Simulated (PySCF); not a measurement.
**Atomic charges against the basis set**

Species: C3H3FGeO2.
Cartesian coordinates in Å at the PBE0-D3(BJ)/def2-SVP level; atoms count from 1:
```xyz
10
C3H3FGeO2 angstrom
O     -2.7928    0.3475    0.2478
C     -1.9458   -0.4372   -0.0940
C     -0.4982   -0.1544   -0.0474
C      0.1865    0.9505    0.3416
F     -0.2364    2.1082    0.7870
Ge     1.8269   -0.0078   -0.0686
O      0.3889   -1.1268   -0.4435
H     -2.1866   -1.4609   -0.4747
H      2.6920   -0.5703    1.0634
H      2.6141    0.3289   -1.3387
```

PBE0 throughout (PySCF), one geometry, spherical d and f functions. The structure is a single PBE0-D3(BJ)/def2-SVP conformer in the gas phase; no vibrational or solvent corrections. The calculation is non-relativistic, for germanium too. The first 7 of 9 kinds of atom are listed.

Mulliken charges (e):

| basis | functions | O1 | C2 | C3 | C4 | F5 | Ge6 | O7 |
| --- | --- | --- | --- | --- | --- | --- | --- | --- |
| STO-3G | 51 | -0.185 | +0.075 | +0.013 | -0.078 | -0.043 | +0.547 | -0.280 |
| pcSseg-0 | 85 | -0.444 | +0.306 | +0.183 | -0.133 | -0.321 | +0.961 | -0.751 |
| 6-31G | 87 | -0.365 | +0.203 | +0.233 | +0.049 | -0.279 | +0.736 | -0.660 |
| 6-31G* | 122 | -0.369 | +0.177 | +0.301 | +0.219 | -0.263 | +0.262 | -0.596 |
| cc-pVDZ | 126 | -0.187 | +0.183 | +0.133 | -0.058 | -0.110 | +0.514 | -0.440 |
| def2-SVP | 131 | -0.192 | +0.192 | +0.134 | -0.010 | -0.151 | +0.574 | -0.486 |
| aug-cc-pVDZ | 201 | -0.539 | +0.887 | +0.708 | +0.092 | -0.505 | +0.149 | -0.996 |
| def2-TZVP | 252 | -0.253 | +0.051 | +0.302 | -0.059 | -0.140 | +0.371 | -0.424 |
| cc-pVTZ | 265 | -0.229 | +0.103 | +0.219 | -0.065 | -0.111 | +0.519 | -0.398 |
| pcSseg-2 | 321 | -0.341 | +0.209 | +0.391 | +0.003 | -0.207 | +0.558 | -0.527 |

IAO charges (e):

```tsv
basis	functions	O1	C2	C3	C4	F5	Ge6	O7
STO-3G	51	-0.183	+0.051	-0.006	-0.158	-0.056	+0.865	-0.394
pcSseg-0	85	-0.334	+0.200	+0.083	-0.028	-0.181	+0.768	-0.546
6-31G	87	-0.346	+0.200	+0.092	-0.019	-0.194	+0.787	-0.558
6-31G*	122	-0.367	+0.237	+0.102	+0.014	-0.208	+0.809	-0.580
cc-pVDZ	126	-0.359	+0.232	+0.102	+0.007	-0.209	+0.827	-0.575
def2-SVP	131	-0.360	+0.234	+0.103	+0.005	-0.208	+0.837	-0.579
aug-cc-pVDZ	201	-0.378	+0.242	+0.107	+0.012	-0.219	+0.841	-0.590
def2-TZVP	252	-0.379	+0.244	+0.106	+0.011	-0.220	+0.857	-0.594
cc-pVTZ	265	-0.376	+0.242	+0.105	+0.010	-0.218	+0.855	-0.592
pcSseg-2	321	-0.380	+0.244	+0.106	+0.010	-0.221	+0.857	-0.595
```

Hirshfeld charges (e):

```csv
basis,functions,O1,C2,C3,C4,F5,Ge6,O7
STO-3G,51,-0.143,+0.085,-0.007,-0.063,+0.005,+0.389,-0.191
pcSseg-0,85,-0.205,+0.116,+0.018,-0.051,-0.056,+0.473,-0.260
6-31G,87,-0.217,+0.124,+0.029,-0.044,-0.056,+0.455,-0.271
6-31G*,122,-0.220,+0.124,+0.032,-0.027,-0.047,+0.405,-0.252
cc-pVDZ,126,-0.203,+0.113,+0.017,-0.041,-0.044,+0.434,-0.235
def2-SVP,131,-0.211,+0.117,+0.023,-0.035,-0.052,+0.435,-0.243
aug-cc-pVDZ,201,-0.219,+0.116,+0.016,-0.031,-0.061,+0.458,-0.253
def2-TZVP,252,-0.219,+0.115,+0.018,-0.028,-0.061,+0.450,-0.248
cc-pVTZ,265,-0.216,+0.115,+0.019,-0.032,-0.056,+0.450,-0.246
pcSseg-2,321,-0.221,+0.116,+0.019,-0.028,-0.062,+0.455,-0.253
```

Which scheme is steadiest as the basis changes?

Largest range over the bases for any column: Hirshfeld 0.08 e, IAO 0.20 e, Mulliken 0.84 e. Hirshfeld charges move least and Mulliken charges most, counted in e. Without the minimal STO-3G basis the ranges are Hirshfeld 0.07, IAO 0.09, Mulliken 0.84 e.

How much do the charges still move between the two largest bases, cc-pVTZ and pcSseg-2?

At most, over all atoms: Mulliken 0.172 e, IAO 0.004 e, Hirshfeld 0.007 e.

What do the same runs give for the total energy, the frontier levels and the dipole moment?

```tsv
basis	energy (Eh)	HOMO (eV)	LUMO (eV)	μ (D)
STO-3G	-2413.9104	-3.07	1.75	3.36
pcSseg-0	-2439.4357	-6.98	-2.17	4.74
6-31G	-2442.2156	-6.82	-1.97	4.65
6-31G*	-2442.3974	-6.59	-1.78	4.12
cc-pVDZ	-2442.6830	-6.66	-1.87	4.04
def2-SVP	-2442.1560	-6.79	-1.99	4.17
aug-cc-pVDZ	-2442.7135	-6.91	-2.18	4.31
def2-TZVP	-2442.8455	-6.90	-2.13	4.25
cc-pVTZ	-2442.8660	-6.84	-2.06	4.18
pcSseg-2	-2442.8824	-6.95	-2.18	4.32
```

The dipole is fixed by the density alone, so its range of 1.38 D shows that the density itself changes with the basis, not only its division among atoms.

Cost: 10 timed runs behind this (inputs of 10 atoms) took 5.3 to 74 s of wall time each (median 17 s), on one thread of Arm Neoverse V2. Among them: PBE0/STO-3G NMR shielding, 5.3 s; PBE0/6-31G NMR shielding, 11 s; PBE0/def2-SVP NMR shielding, 16 s; PBE0/cc-pVDZ NMR shielding, 17 s; PBE0/def2-TZVP NMR shielding, 46 s; PBE0/pcSseg-2 NMR shielding, 74 s. This isn't a like-for-like benchmark. The hosts were shared with other jobs, which can slow a run.
